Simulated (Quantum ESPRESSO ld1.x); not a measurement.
All-electron atom: Fm LVIII in [Kr] 4d7. Method: Dirac Kohn-Sham, PBEsol, spin-unpolarised, spherical densities, point nucleus; open shells are shared between the two j in proportion to 2j + 1; computed with ld1.x of Quantum ESPRESSO 7.5.

Unscreened Slater integrals over Kohn-Sham orbitals (cm^-1). Large and small components are both included.

\begin{tabular}{lr}
integral & value \\ \hline
F0(4d5/2,4d5/2) & 701650 \\
F2(4d5/2,4d5/2) & 355070 \\
F4(4d5/2,4d5/2) & 241990 \\
F0(4d5/2,4d3/2) & 711490 \\
F2(4d5/2,4d3/2) & 358670 \\
G2(4d5/2,4d3/2) & 354600 \\
G4(4d5/2,4d3/2) & 241860 \\
F0(4d5/2,4p3/2) & 693760 \\
F2(4d5/2,4p3/2) & 351270 \\
G1(4d5/2,4p3/2) & 429380 \\
G3(4d5/2,4p3/2) & 276890 \\
F0(4d5/2,4p1/2) & 731380 \\
G3(4d5/2,4p1/2) & 290190 \\
F0(4d5/2,4s1/2) & 725030 \\
G2(4d5/2,4s1/2) & 355710 \\
F0(4d3/2,4d3/2) & 721990 \\
F2(4d3/2,4d3/2) & 363440 \\
F0(4d3/2,4p3/2) & 703100 \\
F2(4d3/2,4p3/2) & 353560 \\
G1(4d3/2,4p3/2) & 422580 \\
G3(4d3/2,4p3/2) & 273860 \\
F0(4d3/2,4p1/2) & 743060 \\
G1(4d3/2,4p1/2) & 473000 \\
F0(4d3/2,4s1/2) & 736170 \\
G2(4d3/2,4s1/2) & 360920 \\
F0(4p3/2,4p3/2) & 688650 \\
F2(4p3/2,4p3/2) & 354350 \\
F0(4p3/2,4p1/2) & 724070 \\
G2(4p3/2,4p1/2) & 341600 \\
F0(4p3/2,4s1/2) & 718040 \\
G1(4p3/2,4s1/2) & 460700 \\
F0(4p1/2,4p1/2) & 769350 \\
F0(4p1/2,4s1/2) & 761080 \\
G1(4p1/2,4s1/2) & 499940 \\
F0(4s1/2,4s1/2) & 753920 \\
\end{tabular}

The run behind this took 0.68 s of wall time on one thread (processor not recorded).
